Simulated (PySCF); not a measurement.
The numbers are results of PySCF with B3LYP-D3(BJ)/def2-TZVP // PBE0-D3(BJ)/def2-SVP, not measurements. Isolated molecules, 0 K electronic values unless said otherwise. One relaxed conformer stands for a flexible species; it need not be the lowest. B3LYP has the VWN-RPA correlation part, as in Gaussian. Delta-SCF ions had no search for a lower state. Excitations are Tamm–Dancoff values on a coarser integration grid. The basis has no diffuse functions, so Rydberg states are missing or too high.

Reference species: [Al(CH3)3(NCH)] (neutral, multiplicity 1).

```
Quantity                                 Result
--------------------------------------  -------
S1 excitation (TDA)                     4.09 eV
S1 oscillator strength                    0.000
HOMO–LUMO gap                           4.94 eV
vertical ionisation energy (Delta-SCF)  8.65 eV
```

After one change: the S1 excitation (TDA) increases by 1.69 eV; the S1 oscillator strength hardly moves; the HOMO–LUMO gap rises by 1.65 eV; the vertical ionisation energy (Delta-SCF) rises by 0.04 eV.

**Question.** Name the change that produced these shifts. The new species is one of these.
A. [Al(CH3)3(CO)]
B. [Al(CH3)3(H2O)]
C. [Al(CH3)3(S(CH3)2)]
D. [Al(CH3)3(O(CH3)2)]

**Answer.** C, [Al(CH3)3(S(CH3)2)]
